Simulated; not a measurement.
Reaction (formal exchange of groups at a C–O bond): `BOCBS` + fluoromethane → `FCCBS` + `BO`

Isolated molecules relaxed with PBE0-D4/def2-TZVP; ΔE leaves out vibrations. CBS: MP2 limit from def2 TZ/QZ plus the TZ coupled-cluster correction, frozen cores. This one scheme is used for every species. DFT in def2-TZVPP. B3LYP here is the variant with VWN-RPA as its local correlation; programs differ in this. Each species was taken in one conformer, which may not be the lowest.

(1) Is it downhill or uphill in electronic energy at CCSD(T)/CBS, and by how much? (An estimate is asked.)

(2) What do these levels give: B3LYP-D4, B2PLYP, PBE0, CCSD/def2-TZVPP, SCS-MP2/def2-QZVPP, MP2/CBS(def2)? (Best estimate.)

Largest T1 diagnostic among the species: 0.015.

## Answers

(1) The program gave: Downhill: ΔE = -62.6 kJ/mol.

(2) The program gave: B3LYP-D4 -53.6, B2PLYP -58.9, PBE0 -62.0, CCSD/def2-TZVPP -62.4, SCS-MP2/def2-QZVPP -62.5, MP2/CBS(def2) -67.2 kJ/mol.

From PBE to PBE0 (25 % exact exchange), in def2-TZVPP and without D4, ΔE moves by −3.2 kJ/mol. In def2-TZVPP, CCSD(T) changes the Hartree–Fock value by −4.6 kJ/mol (the triples alone add +0.3 kJ/mol) and MP2 changes it by −9.2 kJ/mol.

Wall times of runs on species here (5 to 11 atoms): PBE0-D4/def2-TZVPP single point (4 runs), 0.55 to 3 s each; CCSD(T)/def2-TZVPP single point (4 runs), 1.5 s to 2.6 min each. They ran on 2 to 4 threads of Arm Neoverse V1 or Intel Xeon Platinum 8488C (where recorded). Some hosts were shared, so the times are rough. The program was a development build.
